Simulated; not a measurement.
GaH3N, SMILES `[NH2][GaH]` radical. Charge 0, multiplicity 2.

Cartesian coordinates in Å:
```
N 0.369 0.027 0.604
Ga 0.038 -0.429 -1.132
H -0.267 0.562 1.175
H 1.204 -0.223 1.107
H -1.344 0.064 -1.755
```

**Question.** What are the harmonic wavenumbers in cm⁻¹ at PBE0-D4/def2-TZVP (finite differences of forces, unscaled)? (An estimate is asked.)

**Answer.** The program gave: 226, 482, 484, 682, 737, 1547, 1814, 3592, 3708.

**Question.** Is this a minimum?

**Answer.** Yes, all 9 modes are real.

**Question.** Give the ideal-gas thermochemistry at 298.15 K and 1 bar (rigid rotor, harmonic oscillator; point group Cs, symmetry number 1).

**Answer.** Zero-point energy 79.4 kJ/mol; H(298) − E = 92.5 kJ/mol; entropy 272.8 J/(mol·K), of which translation 164.5, rotation 86.1, vibration 16.4, electronic 5.8; G(298) − E = 11.2 kJ/mol.

**Question.** Rotational constants (cm⁻¹)?

**Answer.** 5.007, 0.3468, 0.3244.

Wall times of runs on this molecule (5 atoms): PBE0-D4/def2-TZVP relaxation, 13 s; PBE0-D4/def2-TZVP vibrational analysis, 37 s. They ran on 2 threads of AMD EPYC 7R13. The hosts were shared with other jobs. The program was a development build.
